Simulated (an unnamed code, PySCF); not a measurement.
System: aminomethylgermylmethanamine, C₂H₁₀GeN₂, charge 0, multiplicity 1. SMILES: [GeH2]([CH2]N)[CH2]N
Geometry from a B3LYP-D3(BJ)/def2-TZVP (unnamed code) optimisation:
```xyz
15

N      1.8127     1.3874     0.2156
C      1.5113     0.2044    -0.5961
Ge     0.0101    -0.8074     0.2080
C     -1.5192     0.4315     0.4323
N     -1.8433     1.0677    -0.8481
H      2.5949     1.9076    -0.1649
H      1.0248     2.0220     0.2567
H      1.2741     0.4150    -1.6479
H      2.3830    -0.4521    -0.5946
H      0.4300    -1.3632     1.5838
H     -0.3884    -1.9684    -0.7254
H     -2.3753    -0.1642     0.7534
H     -1.2934     1.1296     1.2500
H     -1.0703     1.6217    -1.1955
H     -2.6397     1.6885    -0.7616
```
Charge 0, spin multiplicity 1.

Harmonic wavenumbers (cm⁻¹) at HF/3-21G (unnamed code, at its own minimum) and at B3LYP-D3(BJ)/def2-TZVP (PySCF, at the structure above). Modes are numbered in rising order, 39 in all, and paired by that order; shown are modes over 250 cm⁻¹ that lie over 6 % from every other mode at both levels, where nearly coincident modes count as one and only one of them is shown (mode 22 belongs to such a pair), at most eight drawn at random. The second level is harmonic too, so this factor is not the one that brings values to measured fundamentals.

```json
[
 {"mode": "8", "HF/3-21G (x)": "526", "B3LYP-D3(BJ)/def2-TZVP (y)": "454"},
 {"mode": "9", "HF/3-21G (x)": "594", "B3LYP-D3(BJ)/def2-TZVP (y)": "536"},
 {"mode": "10", "HF/3-21G (x)": "653", "B3LYP-D3(BJ)/def2-TZVP (y)": "588"},
 {"mode": "22", "HF/3-21G (x)": "1373", "B3LYP-D3(BJ)/def2-TZVP (y)": "1254"}
]
```

Question: Fit one scale factor, y = λ·x, by least squares, and use it for mode 7, which lies at 322 cm⁻¹ at HF/3-21G.

Answer: λ = Σxy/Σx² = 2662894/2941050 = 0.9054; the rows scatter about it by 13 cm⁻¹ (root mean square). Prediction for mode 7: 292 cm⁻¹. It lies outside the range of the table, so the fit extrapolates. The wavenumber at B3LYP-D3(BJ)/def2-TZVP is 290 cm⁻¹, so the fit misses by +2 cm⁻¹, against +32 cm⁻¹ without it. The fit is meant for this molecule alone.
